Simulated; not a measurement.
Reaction (redistribution): `C[O][AlH][Br]` + `[F][ZnH]` → `[F][AlH][Br]` + `C[O][ZnH]`

Gas-phase electronic energies from the program, PBE0-D4/def2-TZVP geometries. CBS: MP2 limit from def2 TZ/QZ plus the TZ coupled-cluster correction, frozen cores. Functionals use def2-TZVPP. HSE06 is defined as in plane-wave codes. For Br outer-core shells are correlated without core-valence functions, which leaves a few kJ/mol of doubt a bond. Scalar relativity is left out up to krypton. Each species was taken in one conformer, which may not be the lowest.

```
             level  ΔE (kcal/mol)
             HSE06            1.0
SCS-MP2/def2-TZVPP            0.5
```

Task: What does CCSD(T)/CBS give? (Estimate.)

Result: the program gave: +0.8 kcal/mol. The listed levels differ from it by 0.2, -0.3 kcal/mol.

Largest T1 diagnostic among the species: 0.018.

In def2-TZVPP, CCSD(T) changes the Hartree–Fock value by −1.7 kcal/mol (the triples alone add −0.2 kcal/mol) and MP2 changes it by −2.2 kcal/mol. At CCSD(T), def2-SVP lies −0.9 kcal/mol from the extrapolated value and def2-TZVPP −0.2 kcal/mol.

CCSD(T)/CBS has its own doubt, a few kJ/mol and more with outer-core shells, so smaller differences from it don't rank the levels.

Wall times of runs on species here (3 to 8 atoms): PBE0-D4/def2-TZVPP single point (4 runs), 0.6 to 2.5 s each; CCSD(T)/def2-TZVPP single point (2 runs), 5 to 80 s each. They ran on 2 to 4 threads of AMD EPYC 7R13 or Arm Neoverse V2 (where recorded). Some hosts were shared, and the program was a development build.
